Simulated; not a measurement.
Reactions of CH7NO2Zr, SMILES `[CH3][Zr]([NH2])([OH])[OH]`.

Gas-phase electronic energies from the program, PBE0-D4/def2-TZVP geometries. CBS: MP2 limit from def2 TZ/QZ plus the TZ coupled-cluster correction, frozen cores. This one scheme is used for every species. DFT in def2-TZVPP. def2 core potentials past Kr. For Zr outer-core shells are correlated without core-valence functions, which leaves a few kJ/mol of doubt a bond. Each species was taken in one conformer, which may not be the lowest.

```
                                                                             reaction  B97M-V (eV)
               `[CH3][Zr]([NH2])([OH])[OH]` + H–F → `[CH3][Zr]([NH2])([OH])[F]` + H₂O        -0.62
              `[CH3][Zr]([NH2])([OH])[OH]` + NH₃ → `[NH2][Zr]([NH2])([OH])[OH]` + CH₄        -1.06
            `[CH3][Zr]([NH2])([OH])[OH]` + CH₃OH → `C[O][Zr]([CH3])([NH2])[OH]` + H₂O        -0.10
  `[CH3][Zr]([NH2])([OH])[OH]` + dimethylamine → `C[N](C)[Zr]([CH3])([OH])[OH]` + NH₃        -0.08
               `[CH3][Zr]([NH2])([OH])[OH]` + H₂O → `[CH3][Zr]([OH])([OH])[OH]` + NH₃        -0.77
     `[CH3][Zr]([NH2])([OH])[OH]` + `FB1CN1` → `[CH3][Zr]([NH2])([OH])[F]` + `OB1CN1`        -0.48
`[CH3][Zr]([NH2])([OH])[OH]` + `C=C(N)OC` → `[NH2][Zr]([NH2])([OH])[OH]` + `C=C(C)OC`        -1.05
   `[CH3][Zr]([NH2])([OH])[OH]` + `O[Si]Cl` → `[CH3][Zr]([OH])([OH])[OH]` + `N[Si]Cl`        -0.39
   `[CH3][Zr]([NH2])([OH])[OH]` + `COB(N)N` → `C[O][Zr]([CH3])([NH2])[OH]` + `NB(N)O`        -0.05
```

Problem. Give the CCSD(T)/CBS values in the same order. (Estimate.)

Solution. The program gave: -0.51, -1.03, -0.13, -0.10, -0.70, -0.40, -1.11, -0.39, -0.05 eV.

Largest T1 diagnostic: 0.016, for `[CH3][Zr]([NH2])([OH])[F]`.

Wall times of runs on species here (2 to 18 atoms): PBE0-D4/def2-TZVPP single point (20 runs), 0.15 to 14 s each on 2 to 4 threads, plus one NVIDIA H100 GPU for 3 of the runs; PBE0-D4/def2-TZVP vibrational analysis (19 runs), 0.8 s to 4.1 min each on 2 to 4 threads, plus one NVIDIA H100 GPU for 2 of the runs. They ran on various AMD EPYC and Arm Neoverse processors (where recorded). Some hosts and some GPUs were shared with other jobs. The program was a development build.
